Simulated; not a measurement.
Reactions of C2H4FN (`CC(=N)F`).

Calculated with an electronic-structure code (gas phase, PBE0-D4/def2-TZVP geometries, no zero-point term in ΔE). CBS: MP2 limit from def2 TZ/QZ plus the TZ coupled-cluster correction, frozen cores. This one scheme is used for every species. For Mg outer-core shells are correlated without core-valence functions, which leaves a few kJ/mol of doubt a bond. Each species was taken in one conformer, which may not be the lowest.

| reaction | HF/CBS(def2) (kcal/mol) |
| --- | --- |
| `CC(=N)F` + H₂S → `N=C(F)S` + CH₄ | 7.7 |
| `CC(=N)F` + `CC1N[SiH2]1` → `C[C@H]1N[Si@H]1C` + `N=CF` | -3.4 |
| `CC(=N)F` + `BN` → `BNC(=N)F` + CH₄ | -0.8 |
| `CC(=N)F` + `C[SiH3]` → `CC(=N)C[SiH3]` + H–F | 5.0 |
| `CC(=N)F` + `[SH][Mg][Cl]` → `C[S][Mg][Cl]` + `N=CF` | 15.3 |

**Question.** Give the CCSD(T)/CBS values in the same order. (Estimate.)

**Answer.** The calculation gave: 4.6, -5.2, 0.5, -2.8, 14.1 kcal/mol.

Largest T1 diagnostic: 0.014, for `BNC(=N)F`.

Wall times of runs on species here: PBE0-D4/def2-TZVP vibrational analysis (12 runs), 1.2 s to 3.3 min each. They ran on 2 to 4 threads of Arm Neoverse V1 or Arm Neoverse V2 (where recorded). Some shared hosts; development build.
